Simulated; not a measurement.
Task: Method: scalar-relativistic Kohn-Sham, LB94 model potential, spin-polarised, spherical densities, finite nucleus; open shells are filled with parallel spins first (spin-orbit coupling, left out, can overturn this in heavy ions); Fermi nuclear charge, rms radius of each element as measured or else 0.836 A^(1/3) + 0.57 fm; computed with a radial shooting solver on a logarithmic mesh with Libxc functionals. Response by self-consistent Sternheimer equations with the Hartree and adiabatic LDA kernel, the relativistic mass of each level held fixed and spin-orbit coupling left out. For heavy and open-shell atoms this level of theory can miss by tens of per cent. Estimate the static dipole polarisabilities of Bk ([Rn] 5f9 7s2) and Lu ([Xe] 4f14 5d1 6s2) and the C6 coefficients of the three pairs.

Result: alpha = 91.98 and 87.91 bohr^3; C6 = 1217 (Bk-Bk), 1130 (Bk-Lu), 1050 (Lu-Lu) hartree bohr^6.

Timing: of two timed runs behind this, the shorter took 1.6 s of wall time and the longer 3.1 s, on one thread (processor not recorded).
